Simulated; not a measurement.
Reactions of CH6BNO2 (`NCB(O)O`).

Calculated with an electronic-structure code (gas phase, PBE0-D4/def2-TZVP geometries, no zero-point term in ΔE). CBS: MP2 limit from def2 TZ/QZ plus the TZ coupled-cluster correction, frozen cores. This one scheme is used for every species. DFT in def2-TZVPP. Triplets are unrestricted, without spin–orbit coupling. def2 core potentials past Kr. For Ge, Se, Te outer-core shells are correlated without core-valence functions, which leaves a few kJ/mol of doubt a bond. Scalar relativity is left out up to krypton. One conformer a species, not always the lowest.

```tsv
reaction	r2SCAN-D4 (kJ/mol)	PBE-D4 (kJ/mol)	CCSD/CBS(def2) (kJ/mol)	CCSD(T)/CBS(def2) (kJ/mol)
`NCB(O)O` + NH₃ → `NCB(N)O` + H₂O	30	26	26	26
`NCB(O)O` + H₂Se → `NCB(O)[SeH]` + H₂O	91	83	89	85
`NCB(O)O` → `NB(O)CO`	56	56	56	57
`NCB(O)O` + HCl → `NCB(O)Cl` + H₂O	58	55	57	55
`NCB(O)O` → `[CH2]` (triplet) + `NB(O)O`	297	334	306	319
`NCB(O)O` + `N[SiH2]N` → `NCN[SiH2]N` + `OBO`	68	64	67	66
`NCB(O)O` + `[NH2][Ge][F]` → `NCB(N)O` + `[OH][Ge][F]`	2	-2	2	2
`NCB(O)O` + `[SiH3][TeH]` → `OB(O)[Te][SiH3]` + CH₃NH₂	-26	-28	-25	-28
`NCB(O)O` + CH₄ → `CB(O)CN` + H₂O	155	149	147	147
`NCB(O)O` + `FC(F)(F)S` → `OB(O)SC(F)(F)F` + CH₃NH₂	-49	-45	-43	-44
```

Largest T1 diagnostic: 0.015, for `[OH][Ge][F]`.

Wall-clock times of runs on species here (2 to 14 atoms): PBE-D4/def2-TZVPP single point (23 runs), 0.25 to 7 s each on 2 to 4 threads, plus one NVIDIA H100 GPU for one of the runs; PBE0-D4/def2-TZVP vibrational analysis (17 runs), 0.8 s to 3.2 min each on 2 to 4 threads. They ran on various AMD EPYC and Arm Neoverse processors (where recorded). Some hosts and some GPUs were shared, and the program was a development build.
